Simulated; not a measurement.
Results of a calculation; reference values are marked as such.
Task: These are the eigenvalues of the occupied orbitals of an atom or ion with whole-number occupations (eV). Code: a radial shooting solver on a logarithmic mesh with Libxc functionals. Model: Dirac Kohn-Sham, BLYP, spin-unpolarised, spherical densities, finite nucleus; Fermi nuclear charge, rms radius of each element as measured or else 0.836 A^(1/3) + 0.57 fm.

orbital  eigenvalue
1s1/2     -98395.52
2s1/2     -17927.48
2p1/2     -17260.32
2p3/2     -14509.13
3s1/2     -4419.459
3p1/2     -4114.400
3p3/2     -3492.193
3d3/2     -2993.056
3d5/2     -2862.764
4s1/2     -1076.884
4p1/2     -942.0044
4p3/2     -785.5701
4d3/2     -566.3296
4d5/2     -537.1831
4f5/2     -250.9672
4f7/2     -243.9230
5s1/2     -231.7724
5p1/2     -182.7877
5p3/2     -149.9814
5d3/2      -79.5293
5d5/2      -75.0586
6s1/2      -50.6347
6p1/2      -37.9915
6p3/2      -33.1699

Which element is it, and in what charge state? The configuration may be excited. Open shells, if any, are shared by 2j + 1.

Result: Z = 86, radon, charge +3: Rn3+ in [Hg] 6p3. The list shows which subshells hold electrons but not how many an open one holds; the 1s level, -3616 hartree, gives Z - s = 85.0 by -(Z - s)^2/2, which with screening and relativity narrows Z to a few neighbours, and the depths of the outer levels then fix element, charge and occupations together.

Run time: the run behind this took 0.25 s of wall time on one thread (processor not recorded).
